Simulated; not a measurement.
Gas-phase electronic energies from the program, PBE0-D4/def2-TZVP geometries. CBS: MP2 limit from def2 TZ/QZ plus the TZ coupled-cluster correction, frozen cores. This one scheme is used for every species. DFT in def2-TZVPP. B3LYP here is the variant with VWN-RPA as its local correlation; programs differ in this. Each species was taken in one conformer, which may not be the lowest.

Consider the ligand exchange at the Si–C bond: `N[SiH2]CCF` + `[AlH2][SH]` → `N[SiH2][S][AlH2]` + `CCF`.

```
             level  ΔE (kJ/mol)  difference from CCSD(T)/CBS
            PBE-D4        -82.7                         -1.6
         r2SCAN-D4        -83.4                         -2.3
           PBE0-D4        -83.6                         -2.5
           ωB97X-V        -78.5                          2.6
           ωB97M-V        -78.9                          2.2
            r2SCAN        -83.1                         -2.0
             B3LYP        -77.1                          4.0
     HF/def2-TZVPP        -79.6                          1.5
SCS-MP2/def2-TZVPP        -80.4                          0.7
   CCSD/def2-TZVPP        -76.2                          4.9
CCSD(T)/def2-TZVPP        -77.7                          3.4
    MP2/def2-QZVPP        -85.0                         -3.9
SCS-MP2/def2-QZVPP        -82.3                         -1.2
      HF/CBS(def2)        -79.4                          1.7
     MP2/CBS(def2)        -86.5                         -5.4
    CCSD/CBS(def2)        -79.6                          1.5
       CCSD(T)/CBS        -81.1                            0
```

Largest T1 diagnostic among the species: 0.011.

The D4 term adds −4.1 kJ/mol with B3LYP and −2.1 kJ/mol with PBE0; it sums over pairs of atoms, weighted by their polarisabilities, and B3LYP, whose exchange is more repulsive, gets the larger term.

CCSD(T)/CBS has its own doubt, a few kJ/mol and more with outer-core shells, so smaller differences from it don't rank the levels.

Wall-clock times of runs on species here (5 to 13 atoms): PBE-D4/def2-TZVPP single point (4 runs), 1.6 to 4.1 s each on 2 to 4 threads; r2SCAN-D4/def2-TZVPP single point (4 runs), 3 to 8.5 s each on 2 to 4 threads; wB97X-V/def2-TZVPP single point (4 runs), 4.9 to 15 s each on 2 to 4 threads; PBE0-D4/def2-TZVP relaxation (4 runs), 9 s to 3.4 min each on 2 to 4 threads; PBE0-D4/def2-TZVP vibrational analysis (3 runs), 30 s to 3.6 min each on 2 threads; CCSD(T)/def2-TZVPP single point (4 runs), 5.5 s to 7.2 min each on 2 to 4 threads. The processor was Arm Neoverse V1 (where recorded). Some hosts were shared, and the program was a development build.
